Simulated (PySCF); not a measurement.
## Substituent effects on chemical shifts

Parent skeleton `[CH2:1]=[C:2]1[CH2:3][SiH2:4]1`; one hydrogen on atom 3 is replaced by X. Hydrogens on one atom are averaged.

How the numbers were obtained: coordinates at the GFN2-xTB level, shieldings: GIAO PBE0/pcSseg-1, in PySCF 2.14 (one conformer, in vacuum, fast rotation and ring inversion assumed for equivalent nuclei, relativity neglected).

References, each an isolated molecule treated in the same way: TMS for 13C (186.93 ppm) and 29Si (349.16 ppm) and 1H (31.72 ppm).

Parent (X = H): C1 133.3, C2 144.7, C3 2.4, Si4 -145.0, H(C1) 6.71, H(C3) 1.20, H(Si4) 3.21 ppm. Effects are Δδ = δ(X) − δ(H), positive for deshielding.

(1) Give Δδ (ppm) for X = N-pyrrolyl, propynyl, NMe2, OCHO, CONH2, CH2OCH3, CH2F, N(SiH3)2, CHO.

(2) Which position responds most, and to which substituents?

Results:

(1) 
| X | SMILES | C1 | C2 | C3 | Si4 | H(C1) | H(C3) | H(Si4) |
| --- | --- | --- | --- | --- | --- | --- | --- | --- |
| N-pyrrolyl | C=C1[SiH2][C@H]1n1cccc1 | +7.9 | +0.4 | +33.7 | +9.1 | +0.36 | +2.87 | +0.32 |
| propynyl | C=C1[SiH2][C@H]1C#CC | +2.0 | +2.2 | +5.1 | +9.5 | +0.09 | +0.88 | +0.12 |
| NMe2 | C=C1[SiH2][C@H]1N(C)C | +0.8 | +7.0 | +44.5 | +4.5 | -0.01 | +1.02 | -0.06 |
| OCHO | C=C1[SiH2][C@H]1OC=O | +6.9 | -1.8 | +49.7 | +12.7 | +0.25 | +4.73 | +0.38 |
| CONH2 | C=C1[SiH2][C@H]1C(N)=O | +3.7 | +4.4 | +21.1 | +12.5 | +0.12 | +1.20 | +0.26 |
| CH2OCH3 | C=C1[SiH2][C@H]1COC | -1.0 | +7.4 | +18.2 | -0.2 | -0.17 | +0.83 | -0.03 |
| CH2F | C=C1[SiH2][C@@H]1CF | +0.7 | +3.3 | +19.2 | +4.4 | -0.11 | +0.94 | +0.08 |
| N(SiH3)2 | C=C1[SiH2][C@H]1N([SiH3])[SiH3] | +1.0 | -0.5 | +44.0 | +9.9 | +0.08 | +2.23 | +0.46 |
| CHO | C=C1[SiH2][C@H]1C=O | +6.5 | -2.1 | +33.0 | +6.7 | +0.20 | +1.65 | +0.23 |

(2) C3: from +5.1 ppm with propynyl to +49.7 ppm with OCHO.

Cost: 10 timed runs behind this (PBE0/pcSseg-1 NMR shielding; inputs of 10 to 18 atoms) took 12 to 64 s of wall time each (median 34 s), on one thread of Arm Neoverse N1 or Arm Neoverse V1. The hosts were shared, so the times are rough.
